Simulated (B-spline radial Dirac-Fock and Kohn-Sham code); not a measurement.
# Cf²⁺: L2-M23M23 lines in intermediate coupling

System: the Cf²⁺ ion, [Rn] 5f10.

These are calculated numbers from a radial B-spline solver; the model is Dirac-Fock ΔSCF + Breit + QED. The two-hole levels come from diagonalising the Coulomb interaction among the jj configurations; intensities are independent-particle Coulomb rates. Kinetic energies are from the vacuum level. Correlation energy is missing from these numbers. Open outer shells are spectators and are not coupled to the holes.

```csv
kinetic energy (eV),J,leading jj holes (weight),leading LS term (weight)
12264.2,0,M2M2 (1.00),³P0 (0.66)
13508.2,2,M2M3 (1.00),¹D2 (0.67)
13521.4,1,M2M3 (1.00),³P1 (1.00)
14724.2,0,M3M3 (1.00),¹S0 (0.66)
14750.8,2,M3M3 (1.00),³P2 (0.67)
```

The intensity is shared as follows: 13508.2 eV 47.3 %, 12264.2 eV 29.8 %, 13521.4 eV 21.9 %, 14724.2 eV 0.5 %, 14750.8 eV 0.4 %.

The strongest line, by its leading LS label ¹D2, lies at 13508.2 eV. The mean weight of the leading component is 1.00 in jj and 0.73 in LS coupling, so jj labels describe these levels better.
